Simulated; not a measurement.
Values are calculated unless marked as measured or tabulated.
Question: These are the eigenvalues of the occupied orbitals of an atom or ion with whole-number occupations (eV). Code: a radial shooting solver on a logarithmic mesh with Libxc functionals. Model: scalar-relativistic Kohn-Sham, LDA (Slater exchange, VWN5 correlation), spin-polarised, spherical densities, finite nucleus; Fermi nuclear charge, rms radius of each element as measured or else 0.836 A^(1/3) + 0.57 fm.

| orbital | eigenvalue |
|---|---|
| 1s | -153645.8 |
| 2s | -30071.27 |
| 2p | -23833.29 |
| 3s | -7861.558 |
| 3p | -6172.713 |
| 3d | -4955.804 |
| 4s | -2133.708 |
| 4p | -1584.758 |
| 4d | -1121.284 |
| 4f | -661.3567 |
| 5s | -505.8142 |
| 5p | -327.4018 |
| 5d | -166.1290 |
| 6s | -79.0360 |
| 6p | -38.1088 |
| 5f | -19.9856 |
| 7s | -11.7418 |

Which element is it, and in what charge state? The configuration may be excited. Open shells, if any, are filled with parallel spins first.

Answer: Z = 103, lawrencium, charge +1: Lr+ in [Rn] 5f14 7s2. The list shows which subshells hold electrons but not how many an open one holds; the 1s level, -5646.4 hartree, gives Z - s = 106.3 by -(Z - s)^2/2, which with screening and relativity narrows Z to a few neighbours, and the depths of the outer levels then fix element, charge and occupations together.

The run behind this needed 22 s of wall time on one thread (processor not recorded).
